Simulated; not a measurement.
Values are calculated unless marked as measured or tabulated.
Species: Lr. Configuration: [Rn] 5f14 7s1 7p1 6f1 (not the ground configuration).

Code: a radial shooting solver on a logarithmic mesh with Libxc functionals. Model: scalar-relativistic Kohn-Sham, exchange-only PBE, spin-polarised, spherical densities, point nucleus; open shells are filled with parallel spins first (spin-orbit coupling, left out, can overturn this in heavy ions).

Energy parts (eV):
| part | energy |
|---|---|
| total | -1021578.74 |
| kinetic | 1280312.43 |
| electron-nucleus | -2658693.13 |
| Hartree | 372472.23 |
| exchange | -15670.27 |

Orbitals (lengths in bohr, moments of r in powers of bohr; r(90%) holds 90 % of the orbital's charge):
\begin{tabular}{lrrrrr}
orbital & occ. & eigenvalue (eV) & r(90%) & <r^4> & <r> \\ \hline
1s up & 1 & -154359.6 & 0.0214 & 1.031e-07 & 0.01138 \\
1s down & 1 & -154359.6 & 0.0214 & 1.031e-07 & 0.01138 \\
2s up & 1 & -30207.35 & 0.0751 & 0.00001329 & 0.04776 \\
2s down & 1 & -30207.34 & 0.0751 & 0.00001329 & 0.04776 \\
2p up & 3 & -23834.14 & 0.0761 & 0.00001404 & 0.04634 \\
2p down & 3 & -23834.13 & 0.0761 & 0.00001404 & 0.04634 \\
3s up & 1 & -7893.956 & 0.182 & 0.0004691 & 0.1238 \\
3s down & 1 & -7893.953 & 0.182 & 0.0004691 & 0.1238 \\
3p up & 3 & -6171.552 & 0.196 & 0.0006260 & 0.1312 \\
3p down & 3 & -6171.550 & 0.196 & 0.0006260 & 0.1312 \\
3d up & 5 & -4953.464 & 0.186 & 0.0004931 & 0.1202 \\
3d down & 5 & -4953.460 & 0.186 & 0.0004931 & 0.1202 \\
4s up & 1 & -2142.377 & 0.379 & 0.008991 & 0.2653 \\
4s down & 1 & -2142.368 & 0.379 & 0.008990 & 0.2653 \\
4p up & 3 & -1583.808 & 0.420 & 0.01350 & 0.2917 \\
4p down & 3 & -1583.798 & 0.420 & 0.01350 & 0.2917 \\
4d up & 5 & -1119.553 & 0.444 & 0.01651 & 0.3013 \\
4d down & 5 & -1119.542 & 0.444 & 0.01651 & 0.3013 \\
4f up & 7 & -659.1847 & 0.443 & 0.01620 & 0.2897 \\
4f down & 7 & -659.1757 & 0.443 & 0.01620 & 0.2897 \\
5s up & 1 & -506.3786 & 0.752 & 0.1418 & 0.5342 \\
5s down & 1 & -506.3708 & 0.752 & 0.1418 & 0.5342 \\
5p up & 3 & -325.8928 & 0.866 & 0.2482 & 0.6104 \\
5p down & 3 & -325.8869 & 0.866 & 0.2481 & 0.6104 \\
5d up & 5 & -164.6092 & 1.02 & 0.4696 & 0.7021 \\
5d down & 5 & -164.5937 & 1.02 & 0.4693 & 0.7020 \\
6s up & 1 & -77.8301 & 1.67 & 3.388 & 1.170 \\
6s down & 1 & -77.7303 & 1.66 & 3.362 & 1.169 \\
6p up & 3 & -36.5829 & 2.19 & 10.04 & 1.507 \\
6p down & 3 & -36.3102 & 2.17 & 9.653 & 1.497 \\
5f up & 7 & -18.4029 & 1.58 & 3.126 & 0.9925 \\
5f down & 7 & -18.3164 & 1.57 & 2.953 & 0.9873 \\
7s up & 1 & -10.7055 & 4.56 & 186.2 & 3.159 \\
7p up & 1 & -5.0441 & 6.41 & 719.4 & 4.407 \\
6f up & 1 & -0.3406 & 23.7 & 134400 & 16.21 \\
\end{tabular}

The highest occupied level is 6f up at -0.341 eV. The density falls to 0.001 e/bohr^3 at r = 4.96 bohr. Spin moment in Bohr magnetons: 3. Summed over all electrons, <r^2> = 376.0 bohr^2, which gives a Langevin (diamagnetic) susceptibility term of -298 x 10^-6 cm^3/mol.

Empty levels of this run are not shown, since the potential may be unsettled where no density lies.

Timing: the run behind this needed 1.1 s on one thread (processor not recorded).
